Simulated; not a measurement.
C2H9BN2 can be A, `CCB(N)N`, or B, `BN(C)CN`.

Computed with an electronic-structure code on PBE0-D4/def2-TZVP structures; ΔE is electronic, products minus reactants. CCSD(T)/CBS adds triple-zeta CCSD(T) − MP2 to the extrapolated MP2 energy (def2 sets, frozen cores). DFT in def2-TZVPP. B3LYP here is the variant with VWN-RPA as its local correlation; programs differ in this. Each species was taken in one conformer, which may not be the lowest.

A:

```xyz
14

C     1.0582    0.2272   -1.4345
C     0.9850   -0.2243    0.0265
B    -0.4797   -0.0931    0.6202
N    -0.8961    1.1322    1.1939
N    -1.3744   -1.1862    0.5294
H     2.0692    0.1364   -1.8413
H     0.7518    1.2713   -1.5424
H     0.3937   -0.3680   -2.0668
H     1.6886    0.3687    0.6220
H     1.3329   -1.2610    0.1008
H    -1.8196    1.3100    1.5463
H    -0.2789    1.9187    1.2746
H    -1.1007   -2.0658    0.1328
H    -2.3299   -1.1659    0.8386
```

B:

```xyz
14

B     0.616    0.587   -1.309
N     0.374    0.121   -0.029
C     1.388    0.108    1.003
C    -0.900   -0.414    0.471
N    -1.995   -0.465   -0.436
H     1.712    0.994   -1.567
H    -0.248    0.581   -2.136
H     1.079    0.714    1.863
H     2.321    0.509    0.611
H     1.566   -0.911    1.364
H    -1.192    0.188    1.341
H    -0.707   -1.427    0.846
H    -2.232    0.456   -0.781
H    -1.782   -1.041   -1.240
```

Q: Which is lower in electronic energy at CCSD(T)/CBS, and by how much? (Estimate.)

A: Computed: A, by 231.3 kJ/mol.

Q: Give E(B) − E(A) in kJ/mol with B3LYP-D4, PBE-D4, CCSD(T)/def2-TZVPP, B3LYP, HF/def2-TZVPP, r2SCAN-D4, B2PLYP. (Best estimate.)

A: Computed: B3LYP-D4 227.9, PBE-D4 223.0, CCSD(T)/def2-TZVPP 225.7, B3LYP 229.8, HF/def2-TZVPP 235.2, r2SCAN-D4 233.3, B2PLYP 230.4. None reverses the order clearly.

Largest T1 diagnostic: 0.012.

From PBE to PBE0 (25 % exact exchange), in def2-TZVPP and without D4, E(B) − E(A) moves by +6.6 kJ/mol.

Wall times of runs on species here (14 atoms): PBE-D4/def2-TZVPP single point (2 runs), 1.2 to 2 s each; PBE0-D4/def2-TZVPP single point (2 runs), 1.2 to 2.2 s each; r2SCAN-D4/def2-TZVPP single point (2 runs), 1.8 to 3.2 s each; PBE0-D4/def2-TZVP relaxation (2 runs), 10 to 17 s each; CCSD(T)/def2-TZVPP single point (2 runs), 77 s to 2.3 min each; PBE0-D4/def2-TZVP vibrational analysis, 2.2 min. They ran on 4 threads of AMD EPYC 9R45 (where recorded). Some hosts were shared with other jobs. The program was a development build.
